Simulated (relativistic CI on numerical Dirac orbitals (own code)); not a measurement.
**Forbidden lines of Bh CI**

Computed by Dirac-Coulomb-Breit CI, orbitals from a KLI potential per configuration, a model potential for QED, unscaled Slater integrals (own radial code, finite nucleus).

CI space (outside the closed core 1s2): 2s2 2p3, 2s 2p4, 2p5, 2s2 2p2 3s, 2s2 2p2 3p, 2s2 2p2 3d, 2p4 3s, 2p4 3p, 2s 2p3 3s, 2p4 3d, 2s 2p3 3p, 2s2 2p2 4s, 2s2 2p2 4p, 2s 2p3 3d, 2s2 2p2 4d, 2s2 2p 3s2, 2s2 2p2 4f, 2s2 2p 3s 3p, 2s2 2p 3s 3d, 2s2 2p2 5s, 2s2 2p 3p2, 2s2 2p2 5p, 2s2 2p2 5d, 2s2 2p2 5f, 2s2 2p2 5g, 2s2 2p 3p 3d, 2s2 2p 3d2, 2s 2p2 3s2, 2s 2p3 4s, 2s 2p3 4p, 2s 2p2 3s 3p, 2s 2p3 4d, 2s 2p3 4f, 2s 2p2 3s 3d, 2s 2p2 3p2, 2s 2p2 3p 3d. Levels of other configurations are missing.

```
λ vac (nm)                Lower                     Upper  Type   A (s⁻¹)  log gf
   0.03413  2s2 2p3 2P°_3/2 [1]  2s2 2p2 4p 2F°_7/2 [144]    E2  7.15e+12   -3.00
   0.03977  2s2 2p3 2P°_3/2 [1]   2s2 2p2 5f 2F°_7/2 [94]    E2  3.73e+13   -2.15
   0.04068  2s2 2p3 2P°_3/2 [1]    2s 2p3 3d 2F°_7/2 [87]    E2  1.07e+14   -1.67
   0.04080  2s2 2p3 2P°_3/2 [1]    2s 2p3 3d 2P°_1/2 [84]    E2  1.75e+14   -2.06
   0.04084  2s2 2p3 2P°_3/2 [1]    2s 2p3 3d 2D°_3/2 [83]    E2  1.74e+14   -1.76
   0.04137  2s2 2p3 2P°_3/2 [1]    2s 2p3 3d 4D°_1/2 [79]    E2  1.05e+14   -2.27
   0.04140  2s2 2p3 2P°_3/2 [1]    2s 2p3 3d 2F°_5/2 [78]    E2  5.21e+13   -2.10
   0.04140  2s2 2p3 2P°_3/2 [1]    2s 2p3 3d 2D°_3/2 [77]    E2  7.90e+13   -2.09
   0.04161  2s2 2p3 2P°_3/2 [1]    2s 2p3 3d 2F°_7/2 [69]    E2  1.04e+14   -1.66
   0.04162  2s2 2p3 2P°_3/2 [1]    2s 2p3 3d 4D°_5/2 [67]    E2  6.14e+13   -2.02
   0.04257  2s2 2p3 2P°_3/2 [1]   2s2 2p2 3p 2D°_5/2 [49]    E2  1.13e+13   -2.74
   0.04265  2s2 2p3 2P°_3/2 [1]   2s2 2p2 3p 2F°_7/2 [47]    E2  1.34e+13   -2.53
   0.04265  2s2 2p3 2P°_3/2 [1]   2s2 2p2 3p 2D°_3/2 [46]    E2  1.16e+13   -2.90
   0.04422  2s2 2p3 2P°_3/2 [1]   2s2 2p2 4f 2F°_7/2 [43]    E2  5.93e+13   -1.86
   0.06071  2s2 2p3 2D°_5/2 [3]   2s2 2p2 3p 2F°_7/2 [47]    E2  9.63e+12   -2.37
   0.06078  2s2 2p3 2P°_3/2 [1]   2s2 2p2 3p 2P°_3/2 [16]    E2  1.34e+13   -2.53
   0.06088    2s 2p4 4P_5/2 [5]     2s 2p3 3p 4D_7/2 [58]    E2  9.39e+12   -2.38
   0.06924  2s2 2p3 2P°_3/2 [8]  2s2 2p2 3p 2D°_5/2 [108]    E2  1.57e+13   -2.17
   0.06934  2s2 2p3 4S°_3/2 [2]   2s2 2p2 3p 4D°_3/2 [25]    E2  1.28e+13   -2.43
   0.06937  2s2 2p3 2D°_5/2 [3]   2s2 2p2 3p 2F°_5/2 [26]    E2  1.27e+13   -2.26
```

Terms are leading LS components. Brackets give the number of a level in order of energy, since labels repeat. The list gives strong lines, with weight on those to low levels, among the lowest 184 of 1461 levels, so that lines to higher ones, which can be the strongest, are missing. Levels whose partners in the same complex of configurations lie outside the list can be far off, and so can their lines. Rates are taken at the computed energies, electric ones in the length gauge.

At this charge energies of transitions that change n are usually good to better than 1 %, and those within a shell (Δn = 0) to a few per cent.

LS names give the leading component of a level, which can be under half, so a name can repeat, a term be missing and a line seem to break the LS rules.

Cost: the run behind this needed 2.1 s of wall time on one thread (processor not recorded).
